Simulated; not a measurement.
Consider the substitution at a C–Si bond: `C[SiH](O)[SiH2]O` + `[CH3][SnH]([NH2])[OH]` → `C[O][SnH]([CH3])[NH2]` + `O[SiH2][SiH2]O`.

Gas-phase electronic energies from the program, PBE0-D4/def2-TZVP geometries. CBS: MP2 limit from def2 TZ/QZ plus the TZ coupled-cluster correction, frozen cores. Functionals use def2-TZVPP. B3LYP here is the variant with VWN-RPA as its local correlation; programs differ in this. def2 core potentials past Kr. For Sn outer-core shells are correlated without core-valence functions, which leaves a few kJ/mol of doubt a bond. One conformer a species, not always the lowest.

```csv
level,ΔE (kJ/mol),difference from CCSD(T)/CBS
PBE-D4,106.0,-2.3
r2SCAN-D4,109.2,0.9
PBE0-D4,107.9,-0.4
ωB97X-V,102.5,-5.8
ωB97M-V,108.4,0.1
B2PLYP,104.5,-3.8
PBE,105.5,-2.8
r2SCAN,109.1,0.8
B3LYP,101.0,-7.3
MP2/def2-TZVPP,112.0,3.7
SCS-MP2/def2-TZVPP,104.4,-3.9
CCSD/def2-TZVPP,104.6,-3.7
CCSD(T)/def2-TZVPP,105.1,-3.2
MP2/def2-QZVPP,113.8,5.5
SCS-MP2/def2-QZVPP,106.5,-1.8
MP2/CBS(def2),115.2,6.9
CCSD(T)/CBS,108.3,0
```

Largest T1 diagnostic among the species: 0.012.

In def2-TZVPP, CCSD(T) changes the Hartree–Fock value by +10.9 kJ/mol (the triples alone add +0.5 kJ/mol) and MP2 changes it by +17.8 kJ/mol.

CCSD(T)/CBS has its own doubt, a few kJ/mol and more with outer-core shells, so smaller differences from it don't rank the levels.

Wall times of runs on species here (10 to 14 atoms): PBE-D4/def2-TZVPP single point (4 runs), 1.9 to 4.3 s each on 2 to 4 threads, plus one NVIDIA H100 GPU for one of the runs; PBE0-D4/def2-TZVP vibrational analysis, 3 min on 2 threads. They ran on AMD EPYC 7R13 or Arm Neoverse V2 (where recorded). Some hosts and some GPUs were shared, and the program was a development build.
